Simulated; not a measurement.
Correlation energies from several functionals, in hartree. Species: Ga2+ [Ar] 3d10 4s1; Yb2+ [Xe] 4f14; Hg [Hg]. Calculated with a radial shooting solver on a logarithmic mesh with Libxc functionals: non-relativistic Kohn-Sham, LDA (Slater exchange, Perdew-Wang correlation), spin-polarised, spherical densities, point nucleus. Every spin shell is full or empty, so the densities are truly spherical. Functionals are evaluated on that one density, not self-consistently.

| functional | Ga2+ | Yb2+ | Hg |
|---|---|---|---|
| PW92 | -2.6617 | -7.0467 | -8.3219 |
| PZ | -2.6570 | -7.0499 | -8.3288 |
| Wigner | -1.5312 | -3.6933 | -4.3264 |
| PBEsol | -1.6056 | -4.5939 | -5.4875 |
| P86 | -1.5892 | -4.6053 | -5.5091 |
| PW91 | -1.5249 | -4.4003 | -5.2567 |
| SCAN | -1.4131 | -4.1509 | -4.9460 |
| B95 | -1.6878 | -5.0830 | -6.0736 |

Cost: 3 timed runs behind this took 0.16 to 0.44 s of wall time each, on one thread (processor not recorded).
